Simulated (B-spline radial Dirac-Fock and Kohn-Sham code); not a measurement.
No⁷⁸⁺: scattering cross sections and density moments

System: the No⁷⁸⁺ ion, [Ar] 3d6.

Model: relativistic Hartree-Fock (Dirac-Fock) wave functions, averaged over the configuration. Program: a radial B-spline solver.

```
Sum of ⟨r⟩                          : 2.074 bohr
Sum of ⟨r²⟩                         : 0.2571 bohr²
Sum of ⟨1/r⟩                        : 721.40 per bohr
Langevin diamagnetic susceptibility : -0.204 × 10⁻⁶ cm³/mol
Lamb shielding (α²/3)Σ⟨1/r⟩         : 12810 ppm
```

Coherent scattering is the Thomson cross section weighted by f₀², without anomalous dispersion; incoherent scattering is Klein-Nishina weighted by S. The Lamb formula is the non-relativistic shielding expression. Electron correlation is left out. A dash stands where the photon energy is too low for the impulse approximation behind that column.

```
hν (keV)  coherent (b)  incoherent (b)  incoherent per electron (b)
       2         382.4               –                            –
  8.0478         370.8               –                            –
 17.4793         330.2               –                            –
      30         257.9               –                            –
      50         161.6               –                            –
     100         66.75           6.336                        0.264
     500         4.846           6.213                        0.259
    1000         1.348           4.831                        0.201
```

Incoherent scattering overtakes coherent scattering between 100 and 500 keV.

Values without a named source are computed, but for edge energies of neutral atoms, which are taken from tables.
